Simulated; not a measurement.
Input (B3LYP-D3(BJ)/def2-TZVP):

Input:
```yaml
crystal:
  periodic: [false, false, false]
  atoms:
    - {symbol: V, position_ang: [0.10465550, -0.05213975, 0.11618429]}
    - {symbol: F, position_ang: [1.59249645, -0.20873267, -0.42599938]}
    - {symbol: F, position_ang: [-0.82097404, -0.34043977, 1.37787358]}
    - {symbol: F, position_ang: [-0.84649813, 0.70117434, -1.10174784]}
basis:
  gaussian:
    orbitals: def2-TZVP
hamiltonian:
  xc: b3lyp
  dispersion: d3bj
magnetization: {spin_polarized: true, initial_magnetization: 2}
relax: {f_tol: 0.002, max_steps: 150}
```

End of the output:

```
integrals: 0.05 GiB planned
945 factors; their error is unknown
mean field: 0.68 GiB planned
mean field evaluation 224: about -33846.8477 eV, gradient 9.9e-2 eV
mean field -33846.93644320 eV, -1243.8519720103 hartree, gradient 3.1e-6 eV, S^2 2.007412; 0 other end points of the search recorded, 0 dependent functions left out
the calculation of the forces begins
reference -33846.93666964 eV, -1243.8519803317 hartree; 26, 24 occupied and 112, 114 virtual orbitals, 945 factors
relax step  15: F+E_penalty+E_count = -33847.01647941 eV  Δ(F+E_penalty+E_count) = -2.470e-6 eV  max|allowed force component| = 5.522e-3 eV/Å  Δτ_max = 0.0008 Å  (58 SCF iters, accepted)
these checks for a lower state are left out or cut short: starts, cluster_reference, orbital_swaps, neighbouring_geometries, increment
integrals: 0.05 GiB planned
945 factors; their error is unknown
mean field: 0.68 GiB planned
mean field -33846.93644356 eV, -1243.8519720232 hartree, gradient 7.3e-6 eV, S^2 2.007412; 0 other end points of the search recorded, 0 dependent functions left out
the calculation of the forces begins
reference -33846.93666999 eV, -1243.8519803446 hartree; 26, 24 occupied and 112, 114 virtual orbitals, 945 factors
relax step  16: F+E_penalty+E_count = -33847.01647981 eV  Δ(F+E_penalty+E_count) = -3.971e-7 eV  max|allowed force component| = 1.266e-4 eV/Å  Δτ_max = 0.0001 Å  (50 SCF iters, accepted)
integrals: 0.05 GiB planned
945 factors; their error is unknown
mean field: 0.68 GiB planned
mean field evaluation 256: about -33846.9364 eV, gradient 4.4e-2 eV
mean field evaluation 288: about -33846.9364 eV, gradient 6.9e-6 eV
mean field -33846.93644356 eV, -1243.8519720232 hartree, gradient 7.3e-6 eV, S^2 2.007412; 7 other end points of the search recorded, 0 dependent functions left out
the calculation of the forces begins
reference -33846.93666999 eV, -1243.8519803446 hartree; 26, 24 occupied and 112, 114 virtual orbitals, 945 factors
Total energy: -33847.01670624 eV, -1243.8549216226 hartree
Atom 0 at     0.066777     0.014011    -0.018497 Å, force     0.000119    -0.000045    -0.000010 eV/Å
Atom 1 at     1.757956    -0.298721    -0.304503 Å, force     0.000073    -0.000007    -0.000011 eV/Å
Atom 2 at    -0.780626    -0.386607     1.468209 Å, force    -0.000081    -0.000026     0.000127 eV/Å
Atom 3 at    -1.014427     0.771180    -1.178899 Å, force    -0.000111     0.000078    -0.000105 eV/Å
Dipole moment:     0.144047    -0.026592    -0.024444 e Å
```

The spin state was set by rule; other spins were not relaxed.
